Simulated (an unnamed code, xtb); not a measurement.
## CHCl2FGe: which of two structures lies lower

We compare a, a singlet given by its coordinates, with b, a singlet given by its coordinates. Both are isolated molecules in the gas phase, relaxed with PBE0-D3(BJ)/def2-SVP.

a (Å):

```xyz
6

C     0.2067    0.4592   -0.6950
Cl    1.2503   -0.1922    0.6744
Cl   -2.2878    0.4974    1.1532
F     0.9893    0.9600   -1.6606
Ge   -0.5596    1.7709    0.6546
H    -0.3775   -0.3965   -1.0652
```

Close contacts (Å): C1–Cl2 1.84, C1–F4 1.34, C1–Ge5 2.03, Cl2–Ge5 2.67, Cl3–Ge5 2.20, C1–H6 1.10.

b (Å):

| atom | x (Å) | y (Å) | z (Å) |
| --- | --- | --- | --- |
| C | -0.3255 | -1.2519 | -0.2935 |
| Cl | -0.9068 | -2.9693 | 0.0002 |
| Cl | -1.5650 | -0.2180 | -0.9580 |
| F | -1.4318 | -0.4713 | 2.1651 |
| Ge | 0.1060 | -1.1750 | 1.7018 |
| H | 0.5008 | -1.3403 | -1.0099 |

Close contacts (Å): C1–Cl2 1.84, C1–Cl3 1.75, C1–Ge5 2.04, Cl2–Ge5 2.67, F4–Ge5 1.75, C1–H6 1.10.

Energies in hartree; the thermal terms are from PBE0-D3(BJ)/def2-SVP harmonic frequencies (ideal gas, rigid rotor, one conformer each, 298.15 K, 1 atm) and include the zero-point energy:

```
                               a            b
E, CCSD(T)/def2-SVP  −3132.440779  −3132.438398
    E, MP2/def2-SVP  −3132.386336  −3132.386900
  E, MP2/def2-TZVPP  −3133.370496  −3133.373468
  zero-point energy      0.021227      0.020463
       H(298 K) − E      0.028633      0.027864
       G(298 K) − E     −0.011585     −0.012272
```

Q: Correct the CCSD(T) difference for the basis set by the MP2 change, then work out ΔE, ΔE₀, ΔH and ΔG for a → b in kcal/mol (1 Eh = 627.51 kcal/mol) and the equilibrium ratio [b]/[a].

A: 1. Differences b − a: CCSD(T) +0.002381, MP2 in the small set −0.000564, MP2 in the large set −0.002972 Eh.
2. ΔE = +0.002381 + (−0.002972 − (−0.000564)) = −0.000027 Eh = −0.02 kcal/mol.
3. ΔE₀ = ΔE + ΔZPE = −0.000027 + (−0.000764) Eh = −0.50 kcal/mol.
4. ΔH = ΔE + (−0.000769) Eh = −0.50 kcal/mol.
5. ΔG = ΔE + (−0.000687) Eh = −0.45 kcal/mol, so ΔS = (ΔH − ΔG)/T = −0.7 J/(mol K).
6. kT = 0.9442 mEh, so K = [b]/[a] = exp(−ΔG/kT) = exp(+0.76) ≈ 2.1.

The two are too close for this level to say which is favoured. An error of 1 kcal/mol in ΔG would change K by a factor of 5.4. Mirror images and further conformers aren't counted.

Other levels gave ΔE = +0.1 (GFN2-xTB); +37.6 (HF/STO-3G, GFN2-xTB geometries); +4.7 (r2SCAN-D4/def2-SVP, GFN2-xTB geometries); +5.3 (PBE0-D3(BJ)/def2-SVP); +6.6 (HF/def2-SVP); −0.4 (MP2/def2-SVP); +1.5 (CCSD(T)/def2-SVP) kcal/mol. The correlated steps freeze 21 core orbitals; the filled d shell of Ge is correlated, in a basis made for valence electrons. Programs: unnamed code, xtb 6.7.1.

Wall-clock times with 6 atoms in the input: unnamed code (12 runs), 0.28 to 72 s each. They ran on one thread of Intel Xeon 6975P-C (Granite Rapids). Each time covers all that its run computed. The hosts were shared, and the unnamed code was a development build.
